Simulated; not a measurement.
Question: Species: Pa I. Configuration: [Rn] 5f2 6d1 7s2. All-electron calculation, Dirac Kohn-Sham, RPBE, spin-unpolarised, spherical densities, finite nucleus; open shells fill j = l - 1/2 first; Fermi nuclear charge, rms radius 5.6995 fm. Program: a radial shooting solver on a logarithmic mesh with Libxc functionals. Some entries of the table are withheld. Estimate them.

| orbital | occ. | eigenvalue (eV) | <r> (bohr) | <r^2> (bohr^2) |
|---|---|---|---|---|
| 1s1/2 | 2 | -112631.7 | 0.01388 | 0.0002703 |
| 2s1/2 | 2 | -20949.17 | 0.05750 | 0.003988 |
| 2p1/2 | 2 | -20211.42 | 0.04661 | 0.002752 |
| 2p3/2 | 4 | -16586.69 | 0.05670 | 0.003918 |
| 3s1/2 | 2 | -5267.329 | 0.1496 | 0.02578 |
| 3p1/2 | 2 | (1) | 0.1406 | 0.02317 |
| 3p3/2 | 4 | (2) | 0.1588 | 0.02931 |
| 3d3/2 | 4 | -3548.844 | 0.1370 | 0.02203 |
| 3d5/2 | 6 | -3378.870 | 0.1424 | 0.02367 |
| 4s1/2 | 2 | -1331.386 | (3) | 0.1200 |
| 4p1/2 | 2 | -1178.165 | (4) | 0.1198 |
| 4p3/2 | 4 | -962.3586 | (5) | 0.1476 |
| 4d3/2 | 4 | -715.8955 | 0.3578 | 0.1476 |
| 4d5/2 | 6 | -676.0696 | 0.3688 | 0.1565 |
| 4f5/2 | 6 | -352.5244 | 0.3597 | 0.1518 |
| 4f7/2 | 8 | -342.2588 | 0.3651 | 0.1563 |
| 5s1/2 | 2 | -292.4008 | 0.6832 | 0.5219 |
| 5p1/2 | 2 | -233.4289 | 0.7119 | 0.5692 |
| 5p3/2 | 4 | -183.2989 | 0.7910 | 0.7022 |
| 5d3/2 | 4 | -96.6910 | 0.8916 | 0.9033 |
| 5d5/2 | 6 | -89.2947 | 0.9201 | 0.9620 |
| 6s1/2 | 2 | -45.0633 | 1.515 | 2.565 |
| 6p1/2 | 2 | (6) | 1.699 | 3.247 |
| 6p3/2 | 4 | (7) | 1.938 | 4.234 |
| 7s1/2 | 2 | -4.0382 | 4.182 | 19.81 |
| 6d3/2 | 1 | (8) | (9) | 12.74 |
| 5f5/2 | 2 | -2.3705 | 1.602 | 3.322 |
| 6d5/2 | 0 | (10) | (11) | 14.72 |
| 5f7/2 | 0 | -1.6808 | 1.674 | 3.695 |

Answer: 
(1) 3p1/2 eigenvalue (eV): -4927.902
(2) 3p3/2 eigenvalue (eV): -4095.232
(3) 4s1/2 <r> (bohr): 0.3258
(4) 4p1/2 <r> (bohr): 0.3242
(5) 4p3/2 <r> (bohr): 0.3605
(6) 6p1/2 eigenvalue (eV): -28.2465
(7) 6p3/2 eigenvalue (eV): -20.1443
(8) 6d3/2 eigenvalue (eV): -2.5087
(9) 6d3/2 <r> (bohr): 3.255
(10) 6d5/2 eigenvalue (eV): -2.0558
(11) 6d5/2 <r> (bohr): 3.488

The calculation behind this took 0.41 s of wall time on one thread of Intel Xeon Platinum 8259CL. The host was shared, so the time is rough.
